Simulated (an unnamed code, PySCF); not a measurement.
Species: H3O, charge 0, multiplicity 2. SMILES: O.[H]
Geometry from a B3LYP-D3(BJ)/def2-TZVP (unnamed code) optimisation:
```
O
H 1 0.9628
H 1 0.9639 2 105.17
H 3 2.2062 1 168.20 2 0.00
```
Charge 0, spin multiplicity 2.

Property: vertical ionisation energy (to the triplet state of charge +1; each state is the SCF solution reached for its spin), in eV. Correlated levels leave the core frozen unless marked. Open shells are spin-unrestricted. Spin-orbit coupling is left out. Non-relativistic. CBS(X,Y): correlation extrapolated as X^-3; Hartree-Fock from the larger set. The bracket is a focal-point correction in the basis named.

| level | program | vertical ionisation energy (eV) |
|---|---|---|
| HF/aug-cc-pVQZ | unnamed code | 10.83 |
| M06-2X/def2-TZVPD | PySCF | 12.61 |
| MP2/CBS(def2-TZVPPD,def2-QZVPPD) | unnamed code | 12.83 |
| CCSD/aug-cc-pVDZ | unnamed code | 12.33 |
| CCSD/CBS(aug-cc-pVTZ,aug-cc-pVQZ) | unnamed code | 12.53 |
| RI-MP2/CBS(aug-cc-pVTZ,aug-cc-pVQZ)+[CCSD(T)-MP2]/aug-cc-pVDZ | unnamed code | 12.66 |
| CCSD(T)/CBS(aug-cc-pVTZ,aug-cc-pVQZ) | unnamed code | 12.64 |

For comparison, minus the highest occupied orbital energy (PySCF): 8.00 eV at TPSSh/def2-TZVPD, 10.03 eV at MN15/def2-TZVPD, 7.31 eV at BP86/def2-TZVPD.
